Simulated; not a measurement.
Np13+, configuration [Hg] (the NIST ground configuration). Calculated with a radial shooting solver on a logarithmic mesh with Libxc functionals: Dirac Kohn-Sham, exchange-only PBE, spin-unpolarised, spherical densities, finite nucleus; Fermi nuclear charge, rms radius 5.7436 fm. Some entries of the table are withheld. Estimate them.

orbital  occ.  eigenvalue (hartree)  <r^2> (bohr^2)  r(max) (bohr)
1s1/2       2             -4371.304       0.0002542       0.007972
2s1/2       2             -826.1764        0.003737        0.04778
2p1/2       2             -798.1073        0.002565        0.03397
2p3/2       4             -649.6840        0.003729        0.04303
3s1/2       2             -215.1385         0.02417         0.1349
3p1/2       2             -202.1716         0.02167         0.1247
3p3/2       4             -167.8739         0.02777         0.1427
3d3/2       4             -147.0887         0.02081         0.1096
3d5/2       6             -140.1689         0.02243         0.1144
4s1/2       2             -60.90033          0.1117         0.3000
4p1/2       2             -55.00005          0.1112         0.2956
4p3/2       4             -45.99270          0.1384         0.3304
4d3/2       4                   (1)          0.1373            (2)
4d5/2       6                   (3)          0.1459            (4)
4f5/2       6             -22.44614             (5)         0.2779
4f7/2       8             -22.00977             (6)         0.2822
5s1/2       2             -19.41732          0.4698         0.6198
5p1/2       2             -17.07958          0.5057            (7)
5p3/2       4             -14.85305          0.6210            (8)
5d3/2       4             -11.35219          0.7486         0.7553
5d5/2       6             -11.00119          0.7904         0.7769
6s1/2       2              -8.37547           1.769          1.229

Answer. 
(1) 4d3/2 eigenvalue (hartree): -36.53195
(2) 4d3/2 r(max) (bohr): 0.3179
(3) 4d5/2 eigenvalue (hartree): -34.87823
(4) 4d5/2 r(max) (bohr): 0.3278
(5) 4f5/2 <r^2> (bohr^2): 0.1382
(6) 4f7/2 <r^2> (bohr^2): 0.1424
(7) 5p1/2 r(max) (bohr): 0.6362
(8) 5p3/2 r(max) (bohr): 0.7060

Cost: the calculation behind this took 0.15 s of wall time on one thread (processor not recorded).
